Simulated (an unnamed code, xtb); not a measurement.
One start relaxed at several levels (xtb for GFN2-xTB, else the unnamed code in def2-TZVPD; the unnamed code runs restricted): [C2H7OSi]− (intended: bonds 6 C–H, 2 C–Si, 1 H–Si, 1 O–Si), torsions set: C1-Si2-C3-H9 = 0 deg, H5-C1-Si2-C3 = 90 deg.

```xyz
11

C      1.3200    -0.3453     0.7255
Si    -0.0908     0.8426     0.1615
C     -1.2089    -0.2884    -0.9202
O      0.3696     2.1540    -0.4926
H      2.1706    -0.3673     0.0461
H      1.6948    -0.0390     1.7017
H      0.9595    -1.3669     0.8347
H     -0.9181     0.9752     1.4173
H     -0.8150    -1.3032    -0.9720
H     -1.2454     0.0938    -1.9399
H     -2.2364    -0.3555    -0.5619
```
Charge -1, spin multiplicity 1.

Bonds are judged by distance (1.2 times the sum of covalent radii, 1.32 for bridging hydrogen, 1.5 where pieces are held stiffly; atoms across a flat four-ring of two O, N, S or halogen bridges, and doubly bridged s-block atoms, are not joined).

| level | first stationary point | lowering from it (kcal/mol) | final structure | point group | C–Si bonds (Å) | O–Si bonds (Å) | C–H bonds (Å) | lowest mode (cm⁻¹) | rough cost (core-s, shared machine) |
|---|---|---|---|---|---|---|---|---|---|
| GFN2-xTB | minimum | 0.0 | same bonds | Cs | 1.925 | 1.537 | 1.089 | 100 | - |
| PBE | minimum | 0.0 | same bonds | Cs | 1.928 | 1.583 | 1.102 to 1.105 | 140 | 400 |
| PBE0 | minimum | 0.0 | same bonds | Cs | 1.914 | 1.564 | 1.095 to 1.097 | 148 | 800 |
